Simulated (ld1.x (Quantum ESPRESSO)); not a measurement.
# How hard is this Fr (Z = 87) TM potential?

- Element: Fr
- Generator: ld1.x (Quantum ESPRESSO) 7.5
- Type: norm-conserving Troullier–Martins (Kleinman–Bylander form)
- Functional: PBEsol
- Relativity: fully relativistic
- Frozen core: [Xe] 4f14 5d10 6s2
- Valence charge: 7
- Reference configuration: 6p6 7s1 7p0
- Partial waves: 7s (bound): rc 4.20 bohr; 6p (bound): rc 3.55 bohr; 6d channel at -0.05 Ry: rc 4.20 bohr
- Local potential: the d channel
- Core correction: Bessel-smoothed model core inside 3.60 bohr

Open shells are filled in proportion to 2j + 1 (rel_dist='average').

The pseudo-atom Hamiltonian at the reference potential is diagonalised in spherical Bessel functions j_l(qr) that vanish at 20 bohr, with q² up to the cutoff. All-electron valence levels (Ry): 7s -0.1597, 6p1/2 -1.1475, 7p1/2 -0.0543, 6p3/2 -0.8109, 7p3/2 -0.0389.

Q: How do the lowest levels (Ry) of each channel move with the cutoff, and are there ghosts?

A:

```csv
cutoff (Ry),s #1,s #2,s #3,p1/2 #1,p1/2 #2,p3/2 #1,p3/2 #2,d3/2 #1,d5/2 #1,d5/2 #2,f #1,Σ f·Δε (mRy)
8,-0.1950,-0.1601,0.0129,-1.1461,-0.0544,-0.8106,-0.0387,-0.0147,-0.0147,0.0654,0.0803,4.4
10,-0.1953,-0.1601,0.0129,-1.1473,-0.0545,-0.8107,-0.0387,-0.0147,-0.0147,0.0654,0.0803,1.4
12,-0.1957,-0.1601,0.0129,-1.1474,-0.0545,-0.8109,-0.0387,-0.0147,-0.0147,0.0654,0.0803,0.6
15,-0.1958,-0.1601,0.0129,-1.1474,-0.0545,-0.8110,-0.0387,-0.0147,-0.0147,0.0654,0.0803,0.1
18,-0.1958,-0.1601,0.0129,-1.1475,-0.0545,-0.8110,-0.0387,-0.0147,-0.0147,0.0654,0.0803,0.0
400,-0.1958,-0.1601,0.0129,-1.1475,-0.0545,-0.8110,-0.0387,-0.0147,-0.0147,0.0654,0.0803,0.0
```

Result: ghost state, extra bound levels that the all-electron valence spectrum of the same l lacks: s at -2.66 eV (a true bound ghost makes a file unfit for plane-wave use); 10 mRy is reached at 8 Ry and 1 mRy at 12 Ry.

2 of 4 tests not solved or not reliable.

Run time: the run behind this needed 2.1 s of wall time on one thread (processor not recorded).
